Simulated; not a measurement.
`[CH3][Sn]([F])([F])[C]#N` + HBr → `[CH3][Sn]([F])([F])[Br]` + `C#N` at 298.15 K and 1 bar (ligand exchange at the Sn–C bond).

Gas-phase electronic energies from the program, PBE0-D4/def2-TZVP geometries. CCSD(T)/CBS adds triple-zeta CCSD(T) − MP2 to the extrapolated MP2 energy (def2 sets, frozen cores). This one scheme is used for every species. Elements past krypton have def2 core potentials. For Br, Sn outer-core shells are correlated without core-valence functions, which leaves a few kJ/mol of doubt a bond. Scalar relativity is left out up to krypton.

| species | CCSD(T)/CBS energy (Eh) | H − E (kJ/mol) | S (J/(mol·K)) |
| --- | --- | --- | --- |
| `[CH3][Sn]([F])([F])[C]#N` | -546.28404 | 151.8 | 400.5 |
| HBr | -2573.91920 | 24.6 | 198.6 |
| `[CH3][Sn]([F])([F])[Br]` | -3026.91793 | 131.5 | 396.2 |
| `C#N` | -93.32098 | 52.4 | 201.2 |

H − E and S are ideal-gas, rigid-rotor, harmonic terms from PBE0-D4/def2-TZVP. 1 Eh = 2625.50 kJ/mol, R = 8.31446 J/(mol·K).

Q: By hand: ΔE, ΔH, ΔS and ΔG.

A: ΔE = (-3026.91793) + (-93.32098) − (-546.28404) − (-2573.91920) = -0.03567 Eh = -93.7 kJ/mol. Δ(H − E) = 131.5 + 52.4 − 151.8 − 24.6 = 7.5, so ΔH = -86.2 kJ/mol. ΔS = 396.2 + 201.2 − 400.5 − 198.6 = -1.7 J/(mol·K). ΔG = -86.2 − 298.15 × (-1.7)/1000 = -85.7 kJ/mol.

Q: By hand: the equilibrium constant, and the temperature at which ΔG would vanish if ΔH and ΔS stayed fixed.

A: log₁₀ K = −ΔG/(RT ln 10) = 15.0. ΔG = 0 at ΔH/ΔS = 50706 K, far beyond where these terms or the molecules hold.

The number of gas molecules stays the same, so ΔS is small and ΔH decides. A doubt of 5 kJ/mol in ΔE shifts log₁₀ K by 0.9 here. Modes under 60 cm⁻¹, often nearly free rotors, make the harmonic entropy too high. These are equilibria of isolated gas molecules and say nothing of rates. Largest T1 diagnostic: 0.014 (customary marks: 0.02 for closed shells, 0.045 for open ones).

Wall times of runs on species here (2 to 9 atoms): PBE0-D4/def2-TZVP relaxation (4 runs), 1.3 to 25 s each on 2 to 4 threads, plus one NVIDIA H100 GPU for one of the runs; PBE0-D4/def2-TZVP vibrational analysis (4 runs), 3.5 s to 2.6 min each on 2 to 4 threads, plus one NVIDIA H100 GPU for one of the runs. They ran on AMD EPYC 7R13 or Arm Neoverse V2 (where recorded). Some hosts and some GPUs were shared, and the program was a development build.
